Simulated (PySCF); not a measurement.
Compound: C5H4NO2S (doublet state).
Structure used (GFN2-xTB), in Å, numbered top down from 1:
```
atom  x, y, z in Å
C1    -1.9705   -0.0329    0.6208
S2    -1.0560   -0.2026   -0.9377
O3    -1.7550   -1.1191   -1.7896
O4    -0.7341    1.1022   -1.4345
C5     0.4647   -1.0162   -0.4177
C6     1.4367   -0.2930    0.1202
C7     2.2732    0.4718    0.6225
C8     3.2174    1.2449    1.1789
N9     4.0314    1.9072    1.6659
H10   -1.3923    0.5939    1.2873
H11   -2.9195    0.4345    0.3864
H12   -2.1248   -1.0211    1.0341
H13    0.5243   -2.0691   -0.6172
```

The hyperfine couplings belong to this conformer and change with its torsions.

Identity: `[CH](S(=O)(C)=O)C#CC#N` [radical].

Computed with UKS B3LYP, pcH-1 on C H N O S, non-relativistic, mean-field spin-orbit, GIAO in PySCF 2.14.0. One conformer (not necessarily the lowest) at the GFN2-xTB geometry, without solvent, vibrations or thermal averaging. Couplings are sensitive to structure, and on GFN2-xTB geometries they can be far from those on DFT ones. No stability test was run, so a lower SCF solution isn't excluded. ⟨S²⟩ is 0.780 where a pure state has 0.75.

(1) Break the g tensor into its mass correction, gauge correction and orbital-Zeeman/spin–orbit terms.

(2) At 9.649 GHz, how far is the centre of the isotropic spectrum from where a free electron (g = 2.002319) resonates?

(3) How much does each term add to the isotropic shift?

(4) In a frozen sample, at which fields do the three g values resonate at 9.5, 34, 94 and 263 GHz (hyperfine left aside), and which band first spreads them over more than twice a line width of 0.3 mT?

Answers

(1) 
```csv
Δg (ppm),1,2,3
relativistic mass correction,-163,-163,-163
gauge correction,-4,34,33
orbital Zeeman/spin–orbit,87,874,1273
total,-80,746,1143
```

So g = 2.00224, 2.00306, 2.00346 and g_iso = 2.00292; the tensor is rhombic: the two nearest values differ by 32 % of g3 − g1. Axes: g2 points within 10° of the C5–H13 bond.

(2) B = hν/(g μB) with μB/h = 13.99624 MHz/mT gives 344.30 mT for the free electron and 344.20 mT at g_iso, 0.10 mT lower.

(3) The orbital-Zeeman/spin–orbit term 745, the mass correction -163 and the gauge correction 21 ppm, for a total of 603 ppm. The orbital-Zeeman/spin–orbit term is the largest in size. The mass correction is the same along every axis, so the anisotropy comes from the other two: their spans along these axes are 38 (gauge) and 1186 ppm (orbital Zeeman/spin–orbit).

(4) 
```json
{"band": "X", "GHz": "9.5", "B(g3) mT": "338.79", "B(g2) mT": "338.86", "B(g1) mT": "339.00", "spread mT": "0.21"}
{"band": "Q", "GHz": "34.0", "B(g3) mT": "1212.51", "B(g2) mT": "1212.75", "B(g1) mT": "1213.25", "spread mT": "0.74"}
{"band": "W", "GHz": "94.0", "B(g3) mT": "3352.24", "B(g2) mT": "3352.91", "B(g1) mT": "3354.29", "spread mT": "2.05"}
{"band": "J", "GHz": "263.0", "B(g3) mT": "9379.14", "B(g2) mT": "9381.00", "B(g1) mT": "9384.87", "spread mT": "5.73"}
```

The spread grows in proportion to the frequency. Q band is the first where it exceeds 0.6 mT.

Largest spin populations (Mulliken): C5 (+0.64), C7 (+0.53), N9 (+0.28) and C6 (-0.27). Three atoms exceed +0.15. The angles at C5 add up to 359.9°, so it is planar; its axial dipolar tensor and the negative coupling of its proton fit spin in a p orbital normal to that plane.

The HOMO–LUMO gaps are 5.05 eV among the α and 3.44 eV among the β orbitals.

The PySCF run behind this (13 atoms in its input) took 87 s of wall time on one thread of Arm Neoverse V2, with a peak memory of 0.96 GiB. The host was shared with other jobs.
